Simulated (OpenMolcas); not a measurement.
SiCNCl2: a line through the functionals

The species is SiCNCl2 (5 atoms), meant as a doublet with charge 0. SMILES: `N#C[Si](Cl)Cl`. Geometry: relaxed at PBE0-D4/def2-TZVP.

The dipole moment y, in D, basis def2-SVP; a is the functional's share of exact exchange. Programs: OpenMolcas 26.06.

| functional | program | a | y (D) |
| --- | --- | --- | --- |
| UPBE | OpenMolcas | 0 | 2.41 |
| UBLYP | OpenMolcas | 0 | 2.46 |
| UB3LYP | OpenMolcas | 0.2 | ? |
| UPBE0 | OpenMolcas | 0.25 | 2.45 |
| UBHLYP | OpenMolcas | 0.5 | 2.54 |

Fit y = c + s·a to the known rows and predict UB3LYP.


1. Means of the 4 rows: a = 0.1875, y = 2.465.
2. Σ(Δa)² = 0.17188, Σ(Δa·Δy) = 0.03375, so the slope is 0.03375/0.17188 = 0.19636.
3. Intercept: 2.465 − (0.19636) × 0.1875 = 2.428. The largest residual of the fit is 0.032.
4. UB3LYP: 2.428 + (0.19636) × 0.2 = 2.47 D.

The run gave 2.49 D, so the prediction is off by -0.02 D, within the largest residual. More exact exchange makes the molecule more polar here. The rows mix families of semi-local functionals, which the line can't see.

Time and hardware: 5 timed runs behind this (inputs of 5 atoms) took 30 to 34 s of wall time each (median 32 s), on one thread of Arm Neoverse V1. Launch command of the longest: `pymolcas test.input > test.log`. The hosts were shared with other jobs, which can slow a run.
